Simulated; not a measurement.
The numbers below are computed, except where a source is named.
Ionisation ladder of magnesium, from Mg to Mg4+. Each ion is in the ground configuration listed by NIST, and IE = E(next ion) - E(this ion). Code: a radial shooting solver on a logarithmic mesh with Libxc functionals. Model: scalar-relativistic Kohn-Sham, PBEsol, spin-polarised, spherical densities, point nucleus; open shells are filled with parallel spins first.

species  configuration  IE, Delta-SCF (eV)  <r> HOMO (bohr)  IE, NIST (eV)       kind  error (eV)
Mg            [Ne] 3s2               7.538             3.15          7.646       exp.      -0.108
Mg+           [Ne] 3s1              15.199             2.77         15.035       exp.      +0.163
Mg2+              [Ne]              80.333            0.684         80.144       exp.      +0.190
Mg3+      [He] 2s2 2p5              109.49            0.646         109.27  semi-emp.        +0.2
Mg4+      [He] 2s2 2p4              140.54            0.613         141.33  semi-emp.        -0.8

Reference values: NIST Atomic Spectra Database (exp. = measured, semi-emp. = semi-empirical, theory = theoretical value adopted there). The ionisation energy per charge of the ion left behind rises most, in proportion, at Mg2+ ([Ne]), from 7.599 to 26.778 eV. Against the entries that are not theoretical the mean signed error is -0.1 % and the largest -1.4 %. Open shells are spherical and high-spin; term and fine-structure splittings are not resolved.

Timing: 6 timed runs behind this took 0.07 to 3.1 s of wall time each (median 0.08 s), on one thread (processor not recorded).
